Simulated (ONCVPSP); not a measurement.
# sulfur (S): ONCV pseudisation with LDA (Perdew-Wang 92), scalar-relativistic reference atom.

sulfur, optimised norm-conserving Vanderbilt (ONCV), made with ONCVPSP 4.0.1 (LDA (Perdew-Wang 92), scalar-relativistic). Core [He], reference 2s2 2p6 3s2 3p3.5 (charge +0.5). Waves: 2s+3s: rc 0.85 bohr, ncon 3, nbas 7, qcut 17.8 1/bohr, 2 projectors; 2p+3p: rc 0.65 bohr, ncon 3, nbas 6, qcut 23.2 1/bohr, 3 projectors, debl 0.6 Ha; d scattering state at 0.12 Ha: rc 0.80 bohr, ncon 4, nbas 8, qcut 13.4 1/bohr, 2 projectors, debl 2.5 Ha. Local part: polynomial inside 0.55 bohr (lpopt 5, dvloc0 2 Ha). Core correction: none.

What the tests gave:

```
Cutoffs needed           : 198 Ha and 224 Ha (the cutoffs (Ha) at which the residual kinetic energy of the hardest occupied pseudo-wave falls to 1 and 0.1 mHa per electron)
Ghost test               : no bound ghost flagged; no localised positive-energy state flagged
Largest excitation error : +3.2 meV (all-electron minus pseudo) for 2s2 2p6 3s0 3p6, out of 4 test configurations
```

Generation and tests took about 4.6 s on one core of a shared server CPU.
